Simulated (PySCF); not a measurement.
Spinor energies of No⁷¹⁺ (nobelium, charge +71)

Start: [Ar] 3d10 4s2 4p1; 4p3/2 filled at m_j = +3/2. Calculated with PySCF 2.14 in an even-tempered Gaussian basis (15 s from 15 bohr⁻², ratio 2.8; 14 p from 19 bohr⁻², ratio 2.8; 8 d from 34 bohr⁻², ratio 2.8; 4 f from 76 bohr⁻², ratio 3): generalised Hartree-Fock with the X2C-1e Hamiltonian and a Gaussian nucleus; one run each with spin-orbit coupling (SO) screened by Boettger's factors, then bare. This is a chosen level, not necessarily the ground level.

| spinor shell | electrons | ε, screened SO (eV) | ε, bare SO (eV) | weight of nominal j (bare SO) | rms radius, bare SO (bohr) |
| --- | --- | --- | --- | --- | --- |
| 1s1/2 | 2 | -155006.5 | -154998.9 | 1.000 | 0.0129 |
| 2s1/2 | 2 | -34222.7 | -34220.3 | 1.000 | 0.0524 |
| 2p1/2 | 2 | -33278.1 | -33421.3 | 1.000 | 0.0432 |
| 2p3/2 | 4 | -26775.4 | -26745.9 | 1.000 | 0.0544 |
| 3s1/2 | 2 | -12292.0 | -12291.3 | 1.000 | 0.133 |
| 3p1/2 | 2 | -11875.8 | -11910.1 | 1.000 | 0.125 |
| 3p3/2 | 4 | -10256.3 | -10248.8 | 1.000 | 0.145 |
| 3d3/2 | 4 | -9656.6 | -9678.4 | 1.000 | 0.124 |
| 3d5/2 | 6 | -9344.9 | -9332.1 | 1.000 | 0.129 |
| 4s1/2 | 2 | -5988.7 | -5988.6 | 1.000 | 0.275 |
| 4p3/2 | 1 | -5282.3 | -5279.6 | 1.000 | 0.284 |

```tsv
quantity	screened SO	bare SO
E (hartree)	-31953.68966	-31962.22981
M_J	3/2	3/2
⟨J²⟩	3.750	3.750
⟨L²⟩	2.269	2.284
⟨S²⟩	1.019	1.034
```

Each row is a mean over spinors that exchange with the open shell spreads, by up to 20.013 eV (4s1/2).

Breit and QED terms are absent; they matter most for the inner s and p1/2 levels.

Densities and radii are taken from the X2C orbitals without a picture-change correction, which distorts them close to the nucleus.
